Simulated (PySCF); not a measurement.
Spin-rotation constants: `C#CC#[C][GeH2][Br]`, C4H3BrGe

Cartesian coordinates in Å; atom numbers follow the order of the lines, from 1:
```xyz
9

C     3.3497    0.2094   -0.6924
C     2.1708    0.1059   -0.4652
C     0.8431   -0.0083   -0.2068
C    -0.3466   -0.1255    0.0087
Ge   -2.1903   -0.2443    0.4100
Br   -2.6190    1.2095    2.1065
H     4.3757    0.2995   -0.8900
H    -3.0246    0.1824   -0.7674
H    -2.5452   -1.6227    0.8987
```

Theory: GIAO HF/pcSseg-1 magnetisability, rotational g tensor and spin-rotation constants, non-relativistic, gas phase (PySCF 2.14.0). Geometry: GFN2-xTB.

The calculation is non-relativistic, which matters for the atoms heavier than Zn.

Q: Give the nuclear spin-rotation constants along the inertial axes (H = +C I·J) beside the isotropic shieldings.

A: Rotational constants 3.2377, 0.5920, 0.5036 GHz. A star marks the isotopologue with that one atom substituted, in its own axes.
```csv
atom,isotope,Caa (kHz),Cbb (kHz),Ccc (kHz),mean (kHz),σ (ppm)
Br6,79Br,0.596,0.166,0.265,0.342,2906.3
H7,1H,-0.026,-0.059,-0.059,-0.048,30.0
H8,1H,-0.288,-0.036,0.000,-0.108,27.1
H9,1H,-0.288,-0.036,0.000,-0.108,27.1
C1,13C*,0.197,0.168,0.161,0.175,112.7
C2,13C*,0.095,0.164,0.160,0.140,122.9
C3,13C*,0.313,0.200,0.185,0.233,85.4
C4,13C*,0.066,0.172,0.179,0.139,116.0
Ge5,73Ge*,-0.802,-0.141,-0.128,-0.357,1601.0
```
For the geometry as given, no vibrational averaging.

Q: How do the rotational constants and the g tensor change when H7, H8, H9 are replaced by deuterium?

A: Constants 3.0215, 0.5656, 0.4822 GHz; g -0.0095, -0.0013, -0.0013, against -0.0100, -0.0014, -0.0013 before.

The PySCF run behind this (9 atoms in its input) took 16 s on one thread of Arm Neoverse V1, with a peak memory of 0.8 GiB. The host was shared, so the time is rough.
